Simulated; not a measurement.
Q: Coherent X-ray form factor from a spherical all-electron density. Calculated with a radial shooting solver on a logarithmic mesh with Libxc functionals: scalar-relativistic Kohn-Sham, SCAN, spin-polarised, spherical densities, finite nucleus; meta-GGA in the generalised Kohn-Sham scheme; Fermi nuclear charge, rms radius of each element as measured or else 0.836 A^(1/3) + 0.57 fm.

sin(theta)/lambda (1/angstrom),f0 (electrons)
0.05,77.573
0.1,76.326
0.15,74.347
0.2,71.773
0.25,68.767
0.3,65.496
0.4,58.767
0.5,52.507
0.6,47.131
0.8,38.934
1,32.884
1.25,26.820
1.5,22.057
2,16.268

The species is in the configuration that NIST lists as its ground one. Which atom or ion scatters so?

A: The francium ion Fr9+, [Xe] 4f14 5d10. Extrapolating in s^2 from the first two rows gives f0(0) = 78.0, near the electron count 78; among species with that count, the fall with angle is slower the higher Z, and the table is that of Z = 87; from so few rows the species is fixed only to a neighbour or two.

Run time: the calculation behind this took 0.26 s on one thread (processor not recorded).
